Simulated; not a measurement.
The numbers below are computed, except where a source is named.
Coulomb parameter of the 6d shell of the seaborgium ion Sg3+ in the model configuration [Rn] 5f14 6d2 7s1, as a second difference U = [E(n + 0.5) + E(n - 0.5) - 2 E(n)] / (0.5)^2 with all orbitals relaxed. "Bare": the charge of the atom changes with n. "Screened": the 7s shell takes up the change at fixed total charge, which measures U(6d,6d) + U(7s,7s) - 2 U(6d,7s). Level of theory: scalar-relativistic Kohn-Sham, BLYP, spin-unpolarised, spherical densities, finite nucleus; Fermi nuclear charge, rms radius 5.97 fm (estimated from 0.836 A^(1/3) + 0.57 fm) (a radial shooting solver on a logarithmic mesh with Libxc functionals).

| case | configuration | E - E(n) (eV) |
|---|---|---|
| start | [Rn] 5f14 6d2 7s1 | 0.000 |
| bare +0.5 | [Rn] 5f14 6d2.5 7s1 | -13.878 |
| bare -0.5 | [Rn] 5f14 6d1.5 7s1 | 16.588 |
| screened +0.5 | [Rn] 5f14 6d2.5 7s0.5 | 0.265 |
| screened -0.5 | [Rn] 5f14 6d1.5 7s1.5 | -0.148 |

U(bare) = 10.839 eV, U(screened by 7s) = 0.469 eV, against the Slater integral F0(6d,6d) = 12.563 eV with frozen orbitals.

Cost: 5 timed runs behind this took 0.18 s of wall time each, on one thread (processor not recorded).
